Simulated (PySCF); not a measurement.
Delta-SCF ions had no search for a lower state. 

# C10H10MgZn with the pieces (SMILES) c1cc[cH-]c1 (charge 0, multiplicity 1)

Method: ωB97X-D3(BJ)/def2-SVP // B3LYP-D3(BJ)/def2-SVP in PySCF.

```
Quantity                                                  Value
--------------------------------------  -----------------------
HOMO                                                   -8.64 eV
dipole moment                                            0.94 D
LUMO                                                    1.48 eV
HOMO–LUMO gap                                          10.12 eV
vertical ionisation energy (Delta-SCF)                  8.28 eV
total energy                                      -2366.1709 Ha
cost                                    roughly 22 core-minutes
```

Bonds (Å): Mg1–Zn2 2.489, Mg1–C3 2.373, Mg1–C4 2.373, Mg1–C5 2.373, Mg1–C6 2.373, Mg1–C7 2.373, Zn2–C13 2.338, Zn2–C14 2.340, Zn2–C15 2.341, Zn2–C16 2.340, Zn2–C17 2.339, C3–C4 1.424, C3–C7 1.424, C3–H8 1.090, C4–C5 1.424, C4–H9 1.090, C5–C6 1.424, C5–H10 1.090, C6–C7 1.424, C6–H11 1.090, C7–H12 1.090, C13–C14 1.424, C13–C17 1.424, C13–H18 1.089, C14–C15 1.424, C14–H19 1.089, C15–C16 1.424, C15–H20 1.089, C16–C17 1.424, C16–H21 1.089, C17–H22 1.089. Bond angles (°): Zn2–Mg1–C3 149.4, Zn2–Mg1–C4 149.2, Zn2–Mg1–C5 149.1, Zn2–Mg1–C6 149.3, Zn2–Mg1–C7 149.4, C3–Mg1–C4 34.9, C3–Mg1–C5 58.1, C3–Mg1–C6 58.1, C3–Mg1–C7 34.9, C4–Mg1–C5 34.9, C4–Mg1–C6 58.1, C4–Mg1–C7 58.1, C5–Mg1–C6 34.9, C5–Mg1–C7 58.1, C6–Mg1–C7 34.9, Mg1–Zn2–C13 149.1, Mg1–Zn2–C14 148.7, Mg1–Zn2–C15 148.4, Mg1–Zn2–C16 148.7, Mg1–Zn2–C17 149.1, C13–Zn2–C14 35.5, C13–Zn2–C15 59.0, C13–Zn2–C16 59.0, C13–Zn2–C17 35.5, C14–Zn2–C15 35.4, C14–Zn2–C16 59.0, C14–Zn2–C17 59.0, C15–Zn2–C16 35.4, C15–Zn2–C17 59.0, C16–Zn2–C17 35.4, Mg1–C3–C4 72.5, Mg1–C3–C7 72.5, Mg1–C3–H8 122.0, C4–C3–C7 108.0, C4–C3–H8 126.0, C7–C3–H8 126.0, Mg1–C4–C3 72.5, Mg1–C4–C5 72.5, Mg1–C4–H9 122.0, C3–C4–C5 108.0, C3–C4–H9 126.0, C5–C4–H9 126.0, Mg1–C5–C4 72.5, Mg1–C5–C6 72.5, Mg1–C5–H10 122.0, C4–C5–C6 108.0, C4–C5–H10 126.0, C6–C5–H10 126.0, Mg1–C6–C5 72.5, Mg1–C6–C7 72.5, Mg1–C6–H11 122.0, C5–C6–C7 108.0, C5–C6–H11 126.0, C7–C6–H11 126.0, Mg1–C7–C3 72.5, Mg1–C7–C6 72.5, Mg1–C7–H12 122.0, C3–C7–C6 108.0, C3–C7–H12 126.0, C6–C7–H12 126.0, Zn2–C13–C14 72.3, Zn2–C13–C17 72.3, Zn2–C13–H18 121.6, C14–C13–C17 108.0, C14–C13–H18 126.0, C17–C13–H18 126.0, Zn2–C14–C13 72.2, Zn2–C14–C15 72.3, Zn2–C14–H19 121.6, C13–C14–C15 108.0, C13–C14–H19 126.0, C15–C14–H19 126.0, Zn2–C15–C14 72.2, Zn2–C15–C16 72.3, Zn2–C15–H20 121.7, C14–C15–C16 108.0, C14–C15–H20 126.0, C16–C15–H20 126.0, Zn2–C16–C15 72.3, Zn2–C16–C17 72.2, Zn2–C16–H21 121.7, C15–C16–C17 108.0, C15–C16–H21 126.0, C17–C16–H21 126.0, Zn2–C17–C13 72.3, Zn2–C17–C16 72.3, Zn2–C17–H22 121.6, C13–C17–C16 108.0, C13–C17–H22 126.0, C16–C17–H22 126.0.
Charge 0, spin multiplicity 1.
